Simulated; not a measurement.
Species: Cn I. Configuration: [Rn] 5f14 6d10 7s2 (a chosen configuration; the ground configuration is not known).

Calculated with a radial shooting solver on a logarithmic mesh with Libxc functionals: non-relativistic Kohn-Sham, r2SCAN, spin-polarised, spherical densities, point nucleus; meta-GGA in the generalised Kohn-Sham scheme; relativity is left out, which matters for an element this heavy.

Energy parts (hartree):
| part | energy |
|---|---|
| total | -40943.5938 |
| kinetic | 40936.9149 |
| electron-nucleus | -97048.6399 |
| Hartree | 15769.2930 |
| exchange-correlation | -601.1618 |

Orbitals (lengths in bohr, moments of r in powers of bohr):
1s: occ. 2; eigenvalue (hartree) -5558.725; <r^2> 0.0002429; <r^4> 1.484e-07
2s: occ. 2; eigenvalue (hartree) -1005.035; <r^2> 0.003675; <r^4> 0.00002250
2p: occ. 6; eigenvalue (hartree) -978.3299; <r^2> 0.002686; <r^4> 0.00001380
3s: occ. 2; eigenvalue (hartree) -271.2390; <r^2> 0.02149; <r^4> 0.0006808
3p: occ. 6; eigenvalue (hartree) -257.6346; <r^2> 0.01943; <r^4> 0.0005795
3d: occ. 10; eigenvalue (hartree) -232.2225; <r^2> 0.01445; <r^4> 0.0003557
4s: occ. 2; eigenvalue (hartree) -76.68543; <r^2> 0.09007; <r^4> 0.01138
4p: occ. 6; eigenvalue (hartree) -69.95727; <r^2> 0.08875; <r^4> 0.01126
4d: occ. 10; eigenvalue (hartree) -57.32274; <r^2> 0.08428; <r^4> 0.01064
4f: occ. 14; eigenvalue (hartree) -39.56728; <r^2> 0.07170; <r^4> 0.008543
5s: occ. 2; eigenvalue (hartree) -18.82378; <r^2> 0.3423; <r^4> 0.1614
5p: occ. 6; eigenvalue (hartree) -15.85722; <r^2> 0.3598; <r^4> 0.1811
5d: occ. 10; eigenvalue (hartree) -10.46633; <r^2> 0.4037; <r^4> 0.2369
5f: occ. 14; eigenvalue (hartree) -3.57686; <r^2> 0.5350; <r^4> 0.4685
6s: occ. 2; eigenvalue (hartree) -2.96695; <r^2> 1.520; <r^4> 3.270
6p: occ. 6; eigenvalue (hartree) -1.98939; <r^2> 1.800; <r^4> 4.735
6d: occ. 10; eigenvalue (hartree) -0.47076; <r^2> 3.194; <r^4> 17.89
7s: occ. 2; eigenvalue (hartree) -0.18340; <r^2> 13.14; <r^4> 278.9

The highest occupied level is 7s at -4.991 eV. The electron density at the nucleus is 1.021e+06 e/bohr^3. Virial ratio -V/T = 2.00016. The density falls to 0.001 e/bohr^3 at r = 4.77 bohr.

Time and hardware: the calculation behind this needed 0.33 s of wall time on one thread (processor not recorded).
